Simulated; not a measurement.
The inner images of a band of CH6BN + FH (11 atoms, charge 0, multiplicity 1) are given out of order.

Level of theory: RKS B3LYP-D4/6-31G*.

First end point:

```xyz
11
Properties=species:S:1:pos:R:3
B 0.076 -0.284 0.215
N 0.075 -0.109 1.621
H -0.722 -0.349 2.198
H 0.934 -0.013 2.153
C 1.386 -0.103 -0.629
H 1.573 -0.993 -1.245
H 1.259 0.731 -1.332
H 2.288 0.095 -0.035
H -0.976 -0.556 -0.286
F -0.453 2.476 0.627
H -0.312 1.702 1.157
```

Last end point:

```xyz
11
Properties=species:S:1:pos:R:3
B -0.006 0.613 0.010
N -0.027 0.167 1.658
H -0.141 -0.838 1.786
H 0.838 0.456 2.119
C 1.326 -0.033 -0.609
H 1.344 -1.132 -0.553
H 1.406 0.222 -1.673
H 2.247 0.338 -0.130
H -1.062 0.156 -0.390
F 0.004 2.010 0.101
H -0.801 0.642 2.124
```

Task: Put them in order from the first end to the last, with their energies above the first end.
A.
```xyz
11
Properties=species:S:1:pos:R:3
B -0.050 0.515 -0.011
N -0.002 0.166 1.686
H -0.581 -0.632 1.946
H 0.945 0.008 2.033
C 1.346 0.018 -0.620
H 1.482 -1.072 -0.571
H 1.407 0.292 -1.681
H 2.216 0.485 -0.131
H -1.047 -0.085 -0.367
F -0.213 1.906 0.012
H -0.373 0.998 2.146
```
B.
```xyz
11
Properties=species:S:1:pos:R:3
B -0.052 0.313 0.074
N 0.030 0.142 1.703
H -0.716 -0.379 2.159
H 0.932 -0.117 2.102
C 1.342 0.014 -0.633
H 1.576 -1.052 -0.757
H 1.309 0.451 -1.638
H 2.191 0.482 -0.112
H -1.048 -0.247 -0.311
F -0.292 1.799 0.208
H -0.142 1.192 1.650
```
C.
```xyz
11
Properties=species:S:1:pos:R:3
B -0.069 0.429 0.000
N 0.016 0.171 1.702
H -0.714 -0.433 2.078
H 0.922 -0.149 2.047
C 1.348 0.030 -0.632
H 1.532 -1.052 -0.677
H 1.386 0.399 -1.666
H 2.202 0.493 -0.111
H -1.032 -0.229 -0.339
F -0.317 1.817 0.004
H -0.144 1.122 2.038
```
D.
```xyz
11
Properties=species:S:1:pos:R:3
B -0.016 0.127 0.161
N 0.046 0.056 1.681
H -0.708 -0.420 2.165
H 0.942 -0.163 2.106
C 1.342 0.012 -0.630
H 1.591 -1.050 -0.778
H 1.279 0.462 -1.627
H 2.190 0.476 -0.108
H -1.057 -0.231 -0.307
F -0.297 1.926 0.418
H -0.183 1.403 1.362
```
E.
```xyz
11
Properties=species:S:1:pos:R:3
B 0.016 -0.087 0.192
N 0.062 -0.099 1.629
H -0.721 -0.429 2.178
H 0.946 -0.176 2.120
C 1.350 -0.019 -0.631
H 1.651 -1.057 -0.841
H 1.239 0.477 -1.600
H 2.180 0.458 -0.095
H -1.055 -0.270 -0.305
F -0.325 2.214 0.536
H -0.215 1.587 1.260
```
F.
```xyz
11
Properties=species:S:1:pos:R:3
B 0.049 -0.231 0.195
N 0.062 -0.137 1.611
H -0.733 -0.401 2.178
H 0.928 -0.097 2.137
C 1.368 -0.072 -0.638
H 1.670 -1.057 -1.025
H 1.214 0.566 -1.516
H 2.215 0.331 -0.068
H -1.013 -0.453 -0.310
F -0.370 2.460 0.668
H -0.260 1.690 1.212
```
G.
```xyz
11
Properties=species:S:1:pos:R:3
B -0.027 0.569 0.000
N -0.018 0.162 1.668
H -0.383 -0.774 1.846
H 0.919 0.225 2.071
C 1.339 -0.006 -0.613
H 1.426 -1.100 -0.545
H 1.407 0.245 -1.679
H 2.233 0.429 -0.136
H -1.058 0.045 -0.381
F -0.097 1.966 0.061
H -0.612 0.838 2.150
```

Result: F (+0.01 eV), E (+0.11 eV), D (+0.38 eV), B (-0.48 eV), C (-0.92 eV), A (-0.96 eV), G (-0.99 eV).

The run took 3 min on 1 thread of Arm Neoverse V2 (shared host), peak memory 0.16 GiB.
